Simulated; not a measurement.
Gas-phase reaction R1 → P1 + P2, each structure at its B3LYP-D3(BJ)/def2-TZVP stationary point, reached from a drawn start (curvature not checked).
R1, Cl4MoO (SMILES [O]=[Mo]([Cl])([Cl])([Cl])[Cl]) (charge 0, multiplicity 1):
```tsv
atom	x (Å)	y (Å)	z (Å)
Mo	0.1019	-0.0007	-0.0001
Cl	-0.4625	0.0090	2.2280
Cl	-0.4651	-0.0027	-2.2275
O	1.7529	-0.0117	-0.0010
Cl	-0.4486	2.2309	-0.0057
Cl	-0.4787	-2.2247	0.0062
```
P1, Cl3MoO (SMILES [O]=[Mo]([Cl])([Cl])[Cl]) (charge 0, multiplicity 2, Z-matrix in Å and degrees):
```
Mo
O 1 1.6600
Cl 1 2.2622 2 104.28
Cl 1 2.2628 2 115.34 3 -112.16
Cl 1 2.2628 2 115.32 3 112.13
```
P2: Cl atom, charge 0, multiplicity 2.

P less R. No zero-point or thermal terms; singlets are restricted closed shells; open shells are unrestricted; no spin–orbit coupling. The spin states of the d-block species are the ones drawn and need not be the lowest.

Correlated levels freeze the cores.

Codes used: unnamed code (Gaussian basis) for Hartree–Fock, density functionals and correlated methods. All values are computed, each at the level named. Elements past Kr take the def2 small-core potentials, without spin–orbit coupling.

PBE/def2-TZVPP gives 250.5 kJ/mol for the reaction energy.

Q: Predict the shift from PBE, with its sign, for: r2SCAN/def2-TZVPP, B3LYP/def2-TZVPP, wB97M-V/def2-TZVPP, B2PLYP/def2-TZVPP, MP2/def2-QZVPP, CCSD(T)/def2-TZVPP.

A: r2SCAN/def2-TZVPP -11.1; B3LYP/def2-TZVPP -64.2; wB97M-V/def2-TZVPP -62.8; B2PLYP/def2-TZVPP -42.2; MP2/def2-QZVPP 35.0; CCSD(T)/def2-TZVPP -70.4 kJ/mol. 1 of 6 lie above PBE; the widest gap is to CCSD(T)/def2-TZVPP.

The program is a first-principles code.
